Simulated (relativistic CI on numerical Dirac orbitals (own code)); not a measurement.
**No35+: q coefficients and field-shift factors**

Method of calculation: Dirac-Coulomb-Breit CI, KLI orbitals optimised for each configuration, derivatives by finite differences, unscaled Slater integrals, QED left out (own radial code, finite nucleus).

CI space (outside the closed core [Kr] 4d10 4f14): 5s2 5p5, 5s 5p6, 5s2 5p4 5d, 5s2 5p4 5f, 5s 5p5 5d, 5s 5p5 5f. Double excitations out of closed p, d and f shells are left out; levels of such configurations are missing from the list, as are those of other unlisted configurations, and high levels can miss mixing partners.

With x = (α/α₀)² − 1 an excitation energy changes as ω = ω₀ + qx; K = 2q/ω₀ is the relative enhancement. Terms are leading LS components, so labels can repeat. The field-shift factor is F = δν/δ⟨r²⟩ for the transition from the lowest level.

Lowest level 5s2 5p5 2P°_3/2.

```
            Level  ω₀ (cm⁻¹)   q (cm⁻¹)      K  F (GHz/fm²)
5s2 5p4 5d 4D_3/2    1058537      60370  0.114          106
5s2 5p4 5d 4D_5/2    1076324      68800  0.128          105
5s2 5p4 5d 4P_1/2    1080038      71400  0.132         61.3
5s2 5p4 5d 2F_7/2    1088800      61720  0.113          103
  5s2 5p5 2P°_1/2    1101252  1.707e+06    3.1        -1680
5s2 5p4 5d 2D_3/2    1142427      66850  0.117          107
5s2 5p4 5d 2F_7/2    1253741     257000   0.41          136
5s2 5p4 5d 4F_9/2    1258739     256100  0.407          135
5s2 5p4 5d 2P_1/2    1287134     290300  0.451        -78.8
5s2 5p4 5d 2D_5/2    1342580     257900  0.384          145
5s2 5p4 5d 2P_3/2    1383159     269000  0.389          129
5s2 5p4 5d 2D_5/2    1407294     274500   0.39          114
    5s 5p6 2S_1/2    1880956  1.865e+06   1.98        -9340
5s2 5p4 5d 4D_1/2    2130921  1.777e+06   1.67        -1610
5s2 5p4 5d 4D_3/2    2162061  1.778e+06   1.65        -1580
5s2 5p4 5d 4F_5/2    2184511  1.771e+06   1.62        -1580
5s2 5p4 5d 2G_7/2    2191669   1.77e+06   1.62        -1580
5s2 5p4 5d 2D_5/2    2291702  1.732e+06   1.51        -1520
5s2 5p4 5d 2P_3/2    2293864  1.743e+06   1.52        -1520
5s2 5p4 5d 2S_1/2    2296536  1.741e+06   1.52        -2160
5s2 5p4 5d 4D_7/2    2340273  1.972e+06   1.69        -1540
5s2 5p4 5d 2P_3/2    2368217  1.969e+06   1.66        -1540
5s2 5p4 5d 2G_9/2    2377201  1.965e+06   1.65        -1540
```

At this charge energies of transitions that change n are usually good to better than 1 %, and those within a shell (Δn = 0) to a few per cent.
